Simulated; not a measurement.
All-electron atom: Hs3+ in [Rn] 5f13 6d4 7s1 7p1 (not the ground configuration).

Method: Dirac Kohn-Sham, PBE, spin-unpolarised, spherical densities, finite nucleus; open shells fill j = l - 1/2 first; Fermi nuclear charge, rms radius 5.97 fm (estimated from 0.836 A^(1/3) + 0.57 fm); computed with a radial shooting solver on a logarithmic mesh with Libxc functionals.

Energy parts (eV):
part                       energy
total                 -1166212.23
kinetic                1601219.67
electron-nucleus      -3166698.77
Hartree                 416982.82
exchange-correlation    -17715.95

Orbitals (lengths in bohr, moments of r in powers of bohr):
orbital  occ.  eigenvalue (eV)      <r>  small-component weight
1s1/2       2        -173514.8  0.01052                1.88e-01
2s1/2       2        -34664.58  0.04319                4.59e-02
2p1/2       2        -33715.62  0.03387                4.64e-02
2p3/2       4        -24883.91  0.04655                3.59e-02
3s1/2       2        -9216.236   0.1139                1.61e-02
3p1/2       2        -8757.461   0.1056                1.61e-02
3p3/2       4        -6640.331   0.1282                1.30e-02
3d3/2       4        -5920.465   0.1095                1.29e-02
3d5/2       6        -5542.216   0.1158                1.22e-02
4s1/2       2        -2601.535   0.2446                6.19e-03
4p1/2       2        -2380.083   0.2404                6.11e-03
4p3/2       4        -1785.937   0.2822                4.92e-03
4d3/2       4        -1439.889   0.2741                4.69e-03
4d5/2       6        -1340.256   0.2855                4.43e-03
4f5/2       6        -885.1561   0.2654                4.08e-03
4f7/2       8        -856.3058   0.2708                3.98e-03
5s1/2       2        -675.7396   0.4880                2.28e-03
5p1/2       2        -579.0607   0.4977                2.18e-03
5p3/2       4        -414.0866   0.5814                1.70e-03
5d3/2       4        -272.8365   0.6206                1.47e-03
5d5/2       6        -248.9135   0.6467                1.37e-03
6s1/2       2        -142.4530    1.017                6.42e-04
6p1/2       2        -109.3264    1.094                5.54e-04
5f5/2       6         -85.4032   0.7797                9.36e-04
5f7/2       7         -80.7672   0.7985                8.98e-04
6p3/2       4         -77.0009    1.319                3.84e-04
6d3/2       4         -39.0450    1.689                2.28e-04
6d5/2       0         -36.2451    1.779                2.05e-04
7s1/2       1         -35.3854    2.320                1.30e-04
7p1/2       1         -27.2448    2.643                1.00e-04
7p3/2       0         -22.1982    3.124                7.48e-05

The highest occupied level is 7p1/2 at -27.245 eV. The configuration is held as typed, so some empty levels lie below it. The density falls to 0.001 e/bohr^3 at r = 3.98 bohr. Summed over all electrons, <r^2> = 59.14 bohr^2, which gives a Langevin (diamagnetic) susceptibility term of -46.8 x 10^-6 cm^3/mol. The electron density at the nucleus is 2.46e+07 e/bohr^3.

Time and hardware: the calculation behind this took 0.22 s on one thread (processor not recorded).
